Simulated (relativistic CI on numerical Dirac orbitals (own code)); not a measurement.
Computed by Dirac-Coulomb-Breit CI, separate exchange-only KLI orbitals for each configuration, model QED, unscaled Slater integrals (own radial code, finite nucleus).

The strongest absorption lines from the ground level of an ion, among the configurations computed and to levels below about 7360 eV (vacuum wavelength in nm, gf): 0.17151 (0.075), 0.22771 (0.00025), 0.51825 (1.7), 0.53845 (0.11).

Question: Which ion is it?
A. Rf LXXXIX
B. Og CV
C. Rf XCI
D. Bk LXXXIV

Answer: C. Rf XCI has 14 electrons and the ground level 3s2 3p2 3P_0; the strongest line goes to 3s2 3p 3d 3D°_1. The pattern of lines fixes the number of electrons, and along that sequence the line energies rise steadily with the charge (about as its square where n changes within one kind of shell, about linearly where n is kept but much faster in heavy ions where fine structure, which grows about as Z⁴, sets the gap, and irregularly where shells cross), which fixes Z. Configurations outside the model, such as inner-shell arrays, can give stronger lines. At this charge energies of transitions that change n are usually good to better than 1 %, and those within a shell (Δn = 0) to a few per cent.

LS names give the leading component of a level, which can be under half, so a name can repeat, a term be missing and a line seem to break the LS rules.

Timing: the run behind this took 1.2 s (wall time) on one thread (processor not recorded).
